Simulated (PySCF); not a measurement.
A mixed set of molecules. Method used: PySCF 2.14.0, density-fitted response routines, TDDFT CAM-B3LYP/def2-SVPD, vertical, gas phase, core orbitals frozen in the response. Geometries: PBE0-D3(BJ)/def2-SVP; one conformer of each isolated species. Triplets are in the Tamm–Dancoff approximation. Atoms past krypton carry core potentials; spin–orbit coupling is left out. Ions are computed without counter-ions or solvent.

Question: Rank by computed LUMO energy, lowest first.
A. `ClB(Cl)C1=CC=CBC=C1`
B. `[CH3][Ag]<-[C-]#[O+]`
C. `O=CN1CCCCC1`
D. `C#CB(O)OC`
E. `Cc1ccc([Se]C#N)cc1`
F. `[O+]#C[C@@H](C)Cl`
G. `C#CC#CCC#CC`
H. `C[S@@](=O)Cc1ccccc1`

Answer: F (-7.33 eV), A (-2.03 eV), B (-1.14 eV), E (-0.01 eV), H (0.15 eV), G (0.44 eV), D (0.57 eV), C (1.12 eV).

```json
{"SMILES": "C[C@@H](Cl)C#[O+]", "LUMO (eV)": "-7.33", "S1 (eV)": "5.02", "T1 (eV)": "4.60", "gap (eV)": "8.70", "first f ≥ 0.01 (nm)": "233", "S1 mainly": "H→L (97%)"}
{"SMILES": "ClB(Cl)C1=CC=CBC=C1", "LUMO (eV)": "-2.03", "S1 (eV)": "4.16", "T1 (eV)": "2.53", "gap (eV)": "6.64", "first f ≥ 0.01 (nm)": "298", "S1 mainly": "H→L (91%)"}
{"SMILES": "[CH3][Ag]<-[C-]#[O+]", "LUMO (eV)": "-1.14", "S1 (eV)": "3.56", "T1 (eV)": "3.32", "gap (eV)": "6.49", "first f ≥ 0.01 (nm)": "349", "S1 mainly": "H→L/L+1 (98%)"}
{"SMILES": "Cc1ccc([Se]C#N)cc1", "LUMO (eV)": "-0.01", "S1 (eV)": "4.37", "T1 (eV)": "3.86", "gap (eV)": "7.91", "first f ≥ 0.01 (nm)": "226", "S1 mainly": "H→L (87%)"}
{"SMILES": "C[S@@](=O)Cc1ccccc1", "LUMO (eV)": "0.15", "S1 (eV)": "5.30", "T1 (eV)": "3.99", "gap (eV)": "8.13", "first f ≥ 0.01 (nm)": "234", "S1 mainly": "H-2→L (33%)"}
{"SMILES": "C#CC#CCC#CC", "LUMO (eV)": "0.44", "S1 (eV)": "4.68", "T1 (eV)": "–", "gap (eV)": "8.84", "first f ≥ 0.01 (nm)": "187", "S1 mainly": "H→L (61%)"}
{"SMILES": "C#CB(O)OC", "LUMO (eV)": "0.57", "S1 (eV)": "5.63", "T1 (eV)": "4.79", "gap (eV)": "10.24", "first f ≥ 0.01 (nm)": "199", "S1 mainly": "H→L (96%)"}
{"SMILES": "O=CN1CCCCC1", "LUMO (eV)": "1.12", "S1 (eV)": "5.75", "T1 (eV)": "5.02", "gap (eV)": "9.51", "first f ≥ 0.01 (nm)": "185", "S1 mainly": "H-1→L+1 (40%)"}
```

H and L stand for HOMO and LUMO; a dash means that no computed state gives the value. A slash joins orbitals within 0.01 eV of each other, whose weights are summed (≥ marks a lower bound).

Cost: 8 timed runs behind this (TDDFT CAM-B3LYP/def2-SVPD; inputs of 7 to 20 atoms) took 27 s to 8 min of wall time each (median 2.7 min), on one thread of AMD EPYC 9R45 (where recorded). Some hosts were shared with other jobs, which can slow a run.
